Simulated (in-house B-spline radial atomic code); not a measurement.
# Binding energies in Th6+

NIST's tabulated ground configuration is [Xe] 4f14 5d10 6s2 6p4; each binding energy is the energy of the ion with one electron taken from that subshell, relaxed, less that of the parent. Level of theory: Dirac-Hartree-Fock, average of configuration, Fermi nucleus of rms radius 5.7848 fm; calculated with an all-electron radial atomic-structure program (B-spline basis). Energies include first-order Breit, QED and recoil terms.

| subshell | X-ray name | binding energy (eV) | -ε (eV) | relaxation (eV) |
| --- | --- | --- | --- | --- |
| 1s | K | 109718 | 110498.9 | 99.6 |
| 2s | L1 | 20552.9 | 20704.4 | 58.4 |
| 3s | M1 | 5266.4 | 5317.6 | 31.6 |
| 3d3/2 | M4 | 3568 | 3608.8 | 33.6 |
| 4s | N1 | 1410.8 | 1428.4 | 12.9 |
| 4d3/2 | N4 | 793.4 | 806.0 | 11.6 |
| 4d5/2 | N5 | 755.7 | 767.3 | 11.2 |
| 4f5/2 | N6 | 419.3 | 430.8 | 11.8 |
| 4f7/2 | N7 | 410 | 421.1 | 11.6 |
| 5s | O1 | 371.8 | 376.5 | 3.7 |
| 5d3/2 | O4 | 167 | 169.5 | 2.5 |
| 5d5/2 | O5 | 160.1 | 162.3 | 2.3 |
| 6s | P1 | 111.7 | 112.4 | 0.5 |
| 6p | - | 85.41 | 85.87 | 0.38 |

Relaxation = -ε minus the binding energy without Breit, QED and recoil terms.

Emission lines follow as differences of binding energies, with λ = 12398.42 eV·Å / E:

| line | holes | energy (eV) | wavelength (Å) |
| --- | --- | --- | --- |
| M4-N6 | 3d3/2 → 4f5/2 | 3148.7 | 3.9376 |

(1) What does it cost to remove both a 4f7/2 and a 5d5/2 electron?

(2) What does it cost to remove both a 4f5/2 and a 6s electron?

(3) What does it cost to remove two 1s electrons?

Answers

(1) 594.84 eV, which is 24.77 eV more than the two single binding energies together.

(2) 548.9 eV, which is 17.99 eV more than the two single binding energies together.

(3) 221380 eV, which is 1948 eV more than the two single binding energies together.

Time and hardware: 36 timed runs behind this took 1.2 to 1.5 s of wall time each (median 1.2 s), on one thread (processor not recorded).
